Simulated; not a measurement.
Consider the ligand exchange at a B–C bond: `BC[CH2][ZnH]` + `CNBN` → `BNBNC` + `C[CH2][ZnH]`.

Computed with an electronic-structure code on PBE0-D4/def2-TZVP structures; ΔE is electronic, products minus reactants. CCSD(T)/CBS is the MP2 limit (def2-TZVPP, def2-QZVPP) plus CCSD(T) − MP2 in def2-TZVPP, frozen cores. DFT in def2-TZVPP. B3LYP here is the variant with VWN-RPA as its local correlation; programs differ in this. Scalar relativity is left out up to krypton. Each species was taken in one conformer, which may not be the lowest.

`BC[CH2][ZnH]`:

```xyz
11

B     0.854   -0.392    1.281
C    -0.563   -0.312    0.677
C    -0.793    0.565   -0.556
Zn    0.582    0.388   -1.940
H     1.042   -0.757    2.407
H     1.818   -0.173    0.590
H    -0.661   -1.387    0.404
H    -1.340   -0.181    1.441
H    -1.780    0.380   -0.993
H    -0.802    1.619   -0.253
H     1.643    0.250   -3.056
```

`CNBN`:

Z-matrix (Å, degrees):
```
C
N 1 1.440
H 1 1.096 2 112.2
H 1 1.096 2 112.2 3 121.6
H 1 1.091 2 109.0 3 -119.2
B 2 1.407 1 125.7 3 119.2
H 2 1.008 1 114.2 3 -60.8
N 6 1.411 2 123.0 1 -180.0
H 6 1.201 2 118.5 1 0.0
H 8 1.005 6 124.6 2 -0.0
H 8 1.002 6 121.8 2 -180.0
```

`BNBNC`:

```xyz
13

B     1.493   -1.141   -0.468
N     0.115   -1.399   -0.500
B    -1.039   -0.519   -0.491
N    -1.077    0.753    0.078
C    -0.082    1.461    0.849
H     1.900   -0.024   -0.351
H     2.257   -2.058   -0.584
H    -0.130   -2.360   -0.694
H    -2.052   -0.920   -0.994
H    -1.936    1.262   -0.042
H     0.556    2.097    0.227
H    -0.567    2.092    1.598
H     0.564    0.756    1.372
```

`C[CH2][ZnH]`:

Cartesian coordinates in Å:
```
C -0.563 0.779 0.611
C -0.075 -0.604 0.181
Zn 1.130 -0.630 -1.358
H 0.265 1.436 0.891
H -1.232 0.725 1.477
H -1.114 1.286 -0.186
H -0.932 -1.246 -0.055
H 0.437 -1.097 1.015
H 2.084 -0.650 -2.576
```

```tsv
level	ΔE (kJ/mol)	difference from CCSD(T)/CBS
PBE-D4	-119.0	2.0
r2SCAN-D4	-118.2	2.8
PBE0-D4	-117.1	3.9
B3LYP-D4	-123.1	-2.1
ωB97X-V	-116.8	4.2
ωB97M-V	-118.1	2.9
B2PLYP	-122.8	-1.8
PBE	-118.0	3.0
r2SCAN	-117.8	3.2
PBE0	-116.3	4.7
B3LYP	-121.7	-0.7
HF/def2-TZVPP	-118.2	2.8
MP2/def2-TZVPP	-122.6	-1.6
SCS-MP2/def2-TZVPP	-123.0	-2.0
CCSD/def2-TZVPP	-121.1	-0.1
CCSD(T)/def2-TZVPP	-122.8	-1.8
HF/def2-QZVPP	-118.1	2.9
MP2/def2-QZVPP	-121.5	-0.5
SCS-MP2/def2-QZVPP	-122.0	-1.0
HF/CBS(def2)	-118.1	2.9
MP2/CBS(def2)	-120.8	0.2
CCSD/CBS(def2)	-119.4	1.6
CCSD(T)/CBS	-121.0	0
```

Largest T1 diagnostic among the species: 0.014.

In def2-TZVPP, CCSD(T) changes the Hartree–Fock value by −4.5 kJ/mol (the triples alone add −1.7 kJ/mol) and MP2 by −4.3 kJ/mol.

Wall-clock times of runs on species here (9 to 13 atoms): PBE-D4/def2-TZVPP single point (4 runs), 1.5 to 3.3 s each; r2SCAN-D4/def2-TZVPP single point (4 runs), 2.1 to 6.5 s each; wB97X-V/def2-TZVPP single point (4 runs), 3.5 to 10 s each; wB97M-V/def2-TZVPP single point (4 runs), 4.9 to 14 s each; MP2/def2-QZVPP single point (2 runs), 15 to 29 s each; PBE0-D4/def2-TZVP vibrational analysis (3 runs), 71 s to 2.6 min each. They ran on 2 to 4 threads of various AMD EPYC, Arm Neoverse and Intel Xeon processors. The hosts were shared with other jobs. The program was a development build.
